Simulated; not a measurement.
Values are calculated unless marked as measured or tabulated.
Ionisation of U3+, [Rn] 5f3, to U4+, [Rn] 5f2, under several functionals. Scalar-relativistic Kohn-Sham, spin-polarised, spherical densities, point nucleus; open shells are filled with parallel spins first (spin-orbit coupling, left out, can overturn this in heavy ions); a radial shooting solver on a logarithmic mesh with Libxc functionals.

| functional | E(U3+) (hartree) | Exc (hartree) | IE (eV) | -e(HOMO) (eV) | <r> HOMO (bohr) | IE error (eV) |
|---|---|---|---|---|---|---|
| XLYP | -27980.3491 | -473.8527 | 33.093 | 26.218 | 1.408 | -3.607 |
| revPBE | -27978.2911 | -471.8540 | 33.281 | 26.392 | 1.402 | -3.419 |
| PBE | -27977.7532 | -471.3096 | 33.324 | 26.438 | 1.403 | -3.376 |
| BLYP | -27979.0189 | -472.5321 | 33.068 | 26.191 | 1.407 | -3.632 |
| RPBE | -27978.4936 | -472.0569 | 33.287 | 26.400 | 1.403 | -3.413 |
| B86b exchange with PBE correlation | -27979.4954 | -473.0397 | 33.336 | 26.449 | 1.403 | -3.364 |
| Wu-Cohen GGA | -27976.0964 | -469.6544 | 33.336 | 26.445 | 1.403 | -3.364 |

NIST Atomic Spectra Database: 37 eV (measured). Closest: Wu-Cohen GGA. The Delta-SCF values span 0.27 eV, the total energies 4.25 hartree. The highest occupied level is 5f. Open shells are spherical and high-spin; term and fine-structure splittings are not resolved. Spin-orbit splitting is averaged out at the scalar-relativistic level.

Timing: 14 timed runs behind this needed 0.36 to 0.38 s of wall time each (median 0.36 s), on one thread (processor not recorded).
